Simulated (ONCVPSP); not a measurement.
## Pseudopotential generation for rhenium (Re): ONCV, LDA (Perdew-Zunger), scalar-relativistic.

```
Element                 : Re (Z = 75)
Generator               : ONCVPSP 4.0.1
Type                    : optimised norm-conserving Vanderbilt (ONCV)
Functional              : LDA (Perdew-Zunger)
Relativity              : scalar-relativistic
Frozen core             : [Kr] 4d10 4f14
Valence charge          : 15
Reference configuration : 5s2 5p6 5d5 6s1 (charge +1)
Partial waves           : 5s+6s: rc 1.95 bohr, ncon 4, nbas 9, qcut 7.5 1/bohr, 2 projectors; 5p: rc 1.85 bohr, ncon 4, nbas 7, qcut 8.6 1/bohr, 2 projectors, debl 3.4 Ha; 5d: rc 2.50 bohr, ncon 3, nbas 7, qcut 5 1/bohr, 2 projectors, debl 3.1 Ha
Local potential         : polynomial inside 1.40 bohr (lpopt 5, dvloc0 3 Ha)
Core correction         : none
```

All-electron outer shells of the reference configuration (LDA (Perdew-Zunger), scalar-relativistic, ld1.x):

```json
{"shell": "5s", "level (eV)": "-93.35", "outermost node (bohr)": "0.52", "outermost maximum (bohr)": "0.93"}
{"shell": "5p", "level (eV)": "-55.07", "outermost node (bohr)": "0.56", "outermost maximum (bohr)": "1.06"}
{"shell": "4f", "level (eV)": "-50.44", "outermost node (bohr)": "–", "outermost maximum (bohr)": "0.41"}
{"shell": "5d", "level (eV)": "-13.21", "outermost node (bohr)": "0.62", "outermost maximum (bohr)": "1.41"}
{"shell": "6s", "level (eV)": "-13.00", "outermost node (bohr)": "1.24", "outermost maximum (bohr)": "2.48"}
```

**Question.** Does the generator finish with these settings?

**Answer.** Yes, a potential is produced and its reference levels are reproduced.

**Question.** Estimate the cutoffs (Ha) at which the residual kinetic energy of the hardest occupied pseudo-wave falls to 1 and 0.1 mHa per electron.

**Answer.** 16 Ha and 24 Ha.

**Question.** Does the potential have ghost states?

**Answer.** No bound ghost flagged; GHOST(+) flagged for d at 387.1 eV.

**Question.** Tests: 5s2 5p6 5d5 6s2; 5s2 5p6 5d5 6s0; 5s2 5p6 5d4 6s0; 5s2 5p6 5d4 6s2. Which has the largest error in its energy relative to the reference configuration, and how large is it?

**Answer.** 5s2 5p6 5d4 6s2, with +34 meV (all-electron minus pseudo) on +0.67 eV.

Cost: the ONCVPSP run behind this took 3.1 s (wall time) on one thread (processor not recorded).
